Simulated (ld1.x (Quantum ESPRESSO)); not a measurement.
# Logarithmic derivatives: Al (Z = 13), ultrasoft

```
Element                 : Al
Generator               : ld1.x (Quantum ESPRESSO) 7.5
Type                    : ultrasoft
Functional              : PBE
Relativity              : non-relativistic
Frozen core             : [Ne]
Valence charge          : 3
Reference configuration : 3s2 3p1
Partial waves           : 3s (bound): rcut 1.60, rcutus 1.85 bohr; 3s channel at 1.15 Ry: rcut 1.60, rcutus 1.85 bohr; 3p (bound): rcut 2.25, rcutus 2.75 bohr; 3p channel at 2.35 Ry: rcut 2.25, rcutus 2.75 bohr
Local potential         : all-electron potential smoothed inside 2.20 bohr (lloc = -2)
Core correction         : a·sin(br)/r model core inside 1.25 bohr
Augmentation charge     : built from norm-conserving waves at rcut, not smoothed further
```

The phase is arctan(r·u′/u) with u = r·R(r), unwrapped; energies in Ry, scanned from -3 to 5 Ry. A pole is an energy at which the radial function vanishes at the test radius. The pseudo phase is shifted by a multiple of π to meet the all-electron one at the reference energy, and phase errors are pseudo minus all-electron; the curves can meet again beyond the range given. Levels narrower than the energy grid can be missing from the lists of poles.

```tsv
channel	radius (bohr)	reference energy (Ry)	poles, all-electron	poles, pseudo	unbroken range about the reference energy with phases within 0.05 rad	phase error 1 Ry above the reference energy (rad)
s	3.02	-0.57	0.15	0.15	the whole range	-0.000
p	3.02	-0.20	0.85	1.28, 2.63	below 0.5	+0.065
```

A Bessel basis up to 400 Ry misses an occupied level by 0.10 Ry, so cutoffs and ghosts were not judged.

Phases in the s channel:

```csv
E (Ry),all-electron,pseudo
-3.00,1.347,1.347
-2.76,1.334,1.333
-2.52,1.317,1.316
-2.28,1.295,1.295
-2.04,1.267,1.267
-1.80,1.228,1.228
-1.56,1.169,1.169
-1.32,1.070,1.070
-1.08,0.864,0.864
-0.84,0.291,0.291
-0.60,-0.779,-0.779
-0.36,-1.274,-1.274
-0.12,-1.462,-1.462
0.12,-1.562,-1.562
0.36,-1.629,-1.629
0.60,-1.683,-1.683
0.84,-1.733,-1.733
1.08,-1.787,-1.787
1.32,-1.853,-1.852
1.56,-1.942,-1.942
1.80,-2.084,-2.082
2.04,-2.349,-2.340
2.28,-2.894,-2.868
2.52,-3.640,-3.606
2.76,-4.094,-4.072
3.00,-4.313,-4.299
3.24,-4.433,-4.422
3.48,-4.508,-4.499
3.72,-4.559,-4.551
3.96,-4.598,-4.590
4.20,-4.628,-4.620
4.44,-4.652,-4.645
4.68,-4.673,-4.665
4.92,-4.691,-4.683
```

Run time: the calculation behind this took 0.98 s on one thread (processor not recorded).
